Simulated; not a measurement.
`N#[C][GeH2][SH]` from Hartree–Fock to CCSD(T)

Cartesian coordinates in Å:
```
N 2.394 1.087 -0.481
C 1.348 0.763 -0.122
Ge -0.412 0.215 0.445
S -0.741 -1.888 -0.130
H -1.395 1.170 -0.234
H -0.447 0.281 1.970
H -0.747 -1.628 -1.448
```

Charge 0, multiplicity 1. Correlated methods include outer-core shells of Ge, which these sets cover unevenly. Scalar relativity is left out up to krypton. All single points use the PBE0-D4/def2-TZVP geometry. It is one conformer, not always the lowest. Frozen core, restricted reference.

```json
{"basis": "def2-SVP", "HF (Eh)": "-2566.51643", "MP2 corr.": "-0.63603", "CCSD corr.": "-0.66044", "(T)": "-0.02370", "CCSD(T) total": "-2567.20057"}
{"basis": "def2-TZVPP", "HF (Eh)": "-2567.03187", "MP2 corr.": "-0.76622", "CCSD corr.": "-0.79063", "(T)": "-0.03727", "CCSD(T) total": "-2567.85977"}
{"basis": "def2-QZVPP", "HF (Eh)": "-2567.08856", "MP2 corr.": "-1.06693", "CCSD corr.": "–", "(T)": "–", "CCSD(T) total": "–"}
```

Wall times of runs on this molecule (7 atoms): PBE0-D4/def2-SVP single point, 0.85 s; PBE0-D4/def2-TZVP vibrational analysis, 61 s. They ran on 2 threads of Intel Xeon 6975P-C. The hosts were shared, so the times are rough. The program was a development build.
